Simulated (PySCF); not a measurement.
Th⁵²⁺: ionisation energy

Th⁵²⁺ [Kr] 4d2 (3F) → Th⁵³⁺ [Kr] 4d1 (2D), as a difference of total energies. All numbers are calculated (PySCF 2.14, scalar relativity by spin-free X2C-1e, in an uncontracted even-tempered set (18 s from 7.2 bohr⁻², ratio 2.5; 14 p from 9.3 bohr⁻², ratio 2.5; 8 d from 9.3 bohr⁻², ratio 2.5; 4 f from 38 bohr⁻², ratio 2.7; 3 g from 57 bohr⁻², ratio 2.7)). Correlated levels: outer shells: [Ar] 3d10 frozen; virtual orbitals above 40 to 60 times the deepest correlated orbital energy dropped. The calculations carry no spin-orbit coupling.

```csv
method,ionisation energy (eV)
UHF,2984.9
PBEsol,2986.3
B2PLYP,2986.0
MP2 (outer shells),2984.6
SCS-MP2 (outer shells),2984.6
```

Spin-orbit coupling is strong in these open shells (close to jj coupling). The scalar numbers leave it out and a first-order estimate fails, so it can dominate the gap to the real levels.

Breit and QED terms and the two-electron picture change are absent.

For comparison: 3013 ± 4 eV (theoretical estimate listed by NIST; NIST Atomic Spectra Database, ionization energies).
